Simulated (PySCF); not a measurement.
Ligand exchange on a metal centre used in film growth or etching (Nb Cl-CH3). Isolated molecules, 0 K electronic values unless said otherwise. One relaxed conformer stands for each flexible species; it need not be the lowest.

Computed with PySCF with B3LYP-D3(BJ)/def2-TZVP // BP86-D3(BJ)/def2-SVP. B3LYP has the VWN-RPA correlation part, as in Gaussian. 

| species | LUMO (eV) | HOMO–LUMO gap (eV) |
|---|---|---|
| 0 of 5 Cl replaced by CH3 | ? | 4.31 |
| 1 of 5 Cl replaced by CH3 ([Nb(Cl)4(CH3)]) | -4.12 | 4.51 |
| 2 of 5 Cl replaced by CH3 | -3.66 | 4.23 |
| 3 of 5 Cl replaced by CH3 ([Nb(Cl)2(CH3)3]) | -3.16 | ? |
| 4 of 5 Cl replaced by CH3 ([Nb(Cl)(CH3)4]) | -2.69 | 4.71 |

Task: Complete the blanks.

Result: 
- 0 of 5 Cl replaced by CH3, LUMO (eV): -4.62
- 3 of 5 Cl replaced by CH3 ([Nb(Cl)2(CH3)3]), HOMO–LUMO gap (eV): 4.59
